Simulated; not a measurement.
Reactions of H$_{7}$NOSi$_{2}$ (`N[SiH](O)[SiH3]`).

Computed with an electronic-structure code on PBE0-D4/def2-TZVP structures; ΔE is electronic, products minus reactants. CCSD(T)/CBS adds triple-zeta CCSD(T) − MP2 to the extrapolated MP2 energy (def2 sets, frozen cores). This one scheme is used for every species, atoms too. For atomizations the MP2-based limit and the directly extrapolated one differ by several kJ/mol either way, and by 10 to 25 for some Ge, Se and Sn compounds, so smaller differences from it don't rank the levels. DFT in def2-TZVPP. Open shells (•) are unrestricted, without spin–orbit coupling. Spin–orbit coupling would lower the free atoms: a little for O, Si. Bonds to Ge, Se are less sure, by a few kJ/mol each and by 10 to 20 or more in all where they break to atoms, as the def2 sets lack core-valence functions. Scalar relativity is left out up to krypton. Each species was taken in one conformer, which may not be the lowest.

| reaction | CCSD(T)/CBS(def2) (eV) |
| --- | --- |
| `N[SiH](O)[SiH3]` → `O[SiH2]N[SiH3]` | -0.65 |
| `N[SiH](O)[SiH3]` + `[OH][Ge]([OH])([SH])[Cl]` → `[OH][Ge]([OH])([SiH3])[Cl]` + `N[SiH](O)S` | -0.54 |
| `N[SiH](O)[SiH3]` → 7 H• + N• + O• + 2 Si• | ? |
| `N[SiH](O)[SiH3]` + `N[Si](F)([SiH3])Cl` → `O[SiH](F)[SiH3]` + `N[Si](N)([SiH3])Cl` | ? |
| `N[SiH](O)[SiH3]` + `N[SiH](O)Cl` → `N[Si@H](Cl)O[Si@@H](N)O` + SiH₄ | -1.53 |
| `N[SiH](O)[SiH3]` → `N[SiH3]` + `O[SiH]` | 2.08 |
| `N[SiH](O)[SiH3]` + H₂ → `O[SiH2][SiH3]` + NH₃ | 0.48 |
| `N[SiH](O)[SiH3]` → `[OH]`• + `N[SiH][SiH3]`• | 5.60 |
| `N[SiH](O)[SiH3]` + `CC[SiH]` → `CC[SiH](N)[SiH3]` + `O[SiH]` | ? |
| `N[SiH](O)[SiH3]` + H₂Se → `O[SiH]([SiH3])[SeH]` + NH₃ | -0.13 |

**Question.** Fill in the missing values. (Estimate.)

**Answer.** The calculation gave: `N[SiH](O)[SiH3]` → 7 H• + N• + O• + 2 Si•: +37.88 eV; `N[SiH](O)[SiH3]` + `N[Si](F)([SiH3])Cl` → `O[SiH](F)[SiH3]` + `N[Si](N)([SiH3])Cl`: -0.09 eV; `N[SiH](O)[SiH3]` + `CC[SiH]` → `CC[SiH](N)[SiH3]` + `O[SiH]`: -0.37 eV.

Largest T1 diagnostic: 0.016, for `N[SiH][SiH3]`•.

Wall times of runs on species here (2 to 16 atoms): PBE0-D4/def2-TZVPP single point (22 runs), 0.05 to 8 s each on 2 to 4 threads, plus one NVIDIA H100 GPU for 2 of the runs; PBE0-D4/def2-TZVP vibrational analysis (20 runs), 0.15 s to 5 min each on 2 to 4 threads, plus one NVIDIA H100 GPU for one of the runs. They ran on various AMD EPYC, Arm Neoverse and Intel Xeon processors (where recorded). Some hosts and some GPUs were shared, and the program was a development build.
